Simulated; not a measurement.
The structure below was handed to an optimiser as a first guess. VO2F, start shape: T-shaped, trans F/O.

```xyz
4

V     -0.4881     0.0000    -0.0319
F     -0.4881     0.0000     2.0480
O     -0.4881     0.0000    -1.9841
O      1.4642     0.0000    -0.0319
```
Charge 0, spin multiplicity 1.

Question: What does the optimisation end at, by PBE0-D3(BJ)/def2-TZVP, restricted?

Answer: After 9 energy evaluations the energy has fallen by 665.3 kJ/mol and the intended bonds are there, in a shape that is pyramidal, angles summing to 349°. The end point (Cs): minimum.

Final distances V1–F2 1.755 Å, V1–O3 1.570 Å, V1–O4 1.570 Å; angles at V1 111, 119, 119°.

The run left the plane of its flat start without a push: numerical noise or an electronic solution of lower symmetry broke it. Bonds are judged by distance (1.2 times the sum of covalent radii, 1.32 for bridging hydrogen, 1.5 where pieces are held stiffly; atoms across a flat four-ring of two O, N, S or halogen bridges, and doubly bridged s-block atoms, are not joined).
